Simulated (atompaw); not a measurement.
**arsenic (As): PAW (atompaw) pseudisation with PBE, scalar-relativistic reference atom.**

The input file (atompaw 4.2.0.5):

```
As 33
GGA-PBE scalarrelativistic loggrid 1500 logderivrange -4 5 226
4 4 3 0 0 0
4 1 2
0 0 0
c
c
c
v
c
c
v
c
2
2.25 1.90 1.75 2.15
y
-1.2
n
y
0.05
n
y
0.35
n
custom rrkj vanderbiltortho gaussian
3 1 troulliermartins
2.25
1.90
2.25
2.25
2.25
PWSCFOUT
UPFDX 0.0125d0 UPFXMIN -7.d0 UPFZMESH 33.d0
END
```

Command:

```bash
atompaw < As.input > As.log
```

The program printed (summary file):

```
Completed calculations for As (AE)

 Exchange-correlation type: GGA, Perdew-Burke-Ernzerhof

 Radial integration grid is logarithmic
 r0 =   2.5579037E-04 h =   8.4410822E-03   n =      1500 rmax =   8.0000000E+01

 Scalar relativistic calculation

 AEatom converged in  33 iterations
   nz     =  33.00
   delta  =       9.590109349933E-17

 All Electron Orbital energies:
  n  l      occupancy      energy
  1  0      2.0000000E+00 -8.6209589E+02
  2  0      2.0000000E+00 -1.0999547E+02
  3  0      2.0000000E+00 -1.4705490E+01
  4  0      2.0000000E+00 -1.7166076E+00
  2  1      6.0000000E+00 -9.6538072E+01
  3  1      6.0000000E+00 -1.0543342E+01
  4  1      2.0000000E+00 -9.8045995E-01
  3  2      1.0000000E+01 -3.7042653E+00

 Total energy
   Total                    :    -4520.94062115942688

 ---
 Completed calculations for As (SC)

 Exchange-correlation type: GGA, Perdew-Burke-Ernzerhof

 Radial integration grid is logarithmic
 r0 =   2.5579037E-04 h =   8.4410822E-03   n =      1500 rmax =   8.0000000E+01

 Scalar relativistic calculation

 SCatom converged in   1 iterations
   nz     =  33.00
   delta  =       7.510621395755E-18

 Valence Electron Orbital energies:
  n  l      occupancy      energy
   4  0      2.0000000E+00 -1.7166076E+00
   4  1      2.0000000E+00 -9.8045995E-01

 Total energy
   Total                    :    -4520.94062115931138
   Valence                  :     -174.99613003049123

 PAW parameters:
       lmax =            2
         rc =    2.2509187081121103
        irc =         1077
   rc_shape =    1.9012202276975163
    rc_vloc =    1.7621163291561448
    rc_core =    2.1578840562795722
   Vloc: Norm-conserving Troullier-Martins with l= 3;e=   1.0000E+00
   Projector type: RRKJ pseudization + Vanderbilt ortho.
   Gaussian compensation charge shape with gausstol =   1.0000E-04

 Number of basis functions     5
 No.   n  nodes  l      Energy         Cp coeff         Occ
  1    4    3    0   -0.1716608E+01  0.9246260E+02  0.2000000E+01
  2  999    4    0   -0.1200000E+01  0.1613954E+02  0.0000000E+00
  3    4    2    1   -0.9804599E+00  0.1369137E+03  0.2000000E+01
  4  999    3    1    0.5000000E-01  0.1097526E+02  0.0000000E+00
  5  999    1    2    0.3500000E+00  0.1968090E+01  0.0000000E+00

 Eigenvalues of overlap operator (in the basis of projectors):
    1        5.39259386E-02
    2        2.03067024E-01
    3        5.53702342E+00
    4        6.06753429E+01
    5        2.21812442E+03

 Orbital leakage outside PAW augmentation regions
   orb  is_core?  %out_of_sphere
   1 0    T           0.00
   2 0    T           0.00
   3 0    T           0.00
   4 0    F          25.65
   2 1    T           0.00
   3 1    T           0.01
   4 1    F          46.79
   3 2    T           0.21

 Summary of PAW energies
   Total valence energy     :   -174.99614347887621
   Smooth energy            :     19.52139218120389
   One center               :   -194.51753566008009
   Smooth kinetic           :      4.65443626130816
   Vloc energy              :     -2.75625338264570
   Smooth exch-corr         :     -3.89015186816985
   One-center xc            :   -162.80559727922139

  Detected negative values for pseudo core + nhat
    which may cause trouble
  Please try reducing rc_core and or adjusting compensation charge shape
```

The run took about 4.2 s on one core of a shared server CPU.
